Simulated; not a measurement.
C2H7OSc, SMILES `[CH3][Sc]([CH3])[OH]`. The species carries charge 0 and has multiplicity 1.

```xyz
11

C    -1.192   -0.937   -1.261
Sc    0.206    0.417   -0.245
C     0.684   -0.012    1.855
O     0.975    1.854   -1.140
H    -2.097   -0.426   -1.618
H    -0.751   -1.419   -2.144
H    -1.524   -1.741   -0.590
H     0.798    0.881    2.482
H     1.626   -0.570    1.946
H    -0.092   -0.638    2.316
H     1.366    2.591   -1.600
```

(1) List the harmonic frequencies (cm⁻¹, unscaled) at PBE0-D4/def2-TZVP. (Best estimate.)

(2) Is this a minimum?

(3) Give the ideal-gas thermochemistry at 298.15 K and 1 bar (rigid rotor, harmonic oscillator; point group C1, symmetry number 1).

(4) Rotational constants (cm⁻¹)?

## Answers

(1) The calculation gave: 19, 26, 28, 109, 123, 170, 363, 375, 392, 414, 462, 500, 535, 741, 1152, 1157, 1420, 1421, 1422, 1426, 2993, 2996, 3065, 3072, 3076, 3084, 4004.

(2) Yes, all 27 modes are real.

(3) Zero-point energy 206.6 kJ/mol; H(298) − E = 234.5 kJ/mol; entropy 418.4 J/(mol·K), of which translation 165.3, rotation 110.4, vibration 142.8; G(298) − E = 109.7 kJ/mol. Modes under 100 cm⁻¹ are hindered rotations or soft bends, so the harmonic entropy is rough.

(4) 0.1519, 0.1421, 0.07546.

Wall-clock times of runs on this molecule (11 atoms): PBE0-D4/def2-TZVP relaxation, 23 s; PBE0-D4/def2-TZVP vibrational analysis, 1.8 min. They ran on 4 threads of Arm Neoverse V2. The hosts were shared with other jobs. The program was a development build.
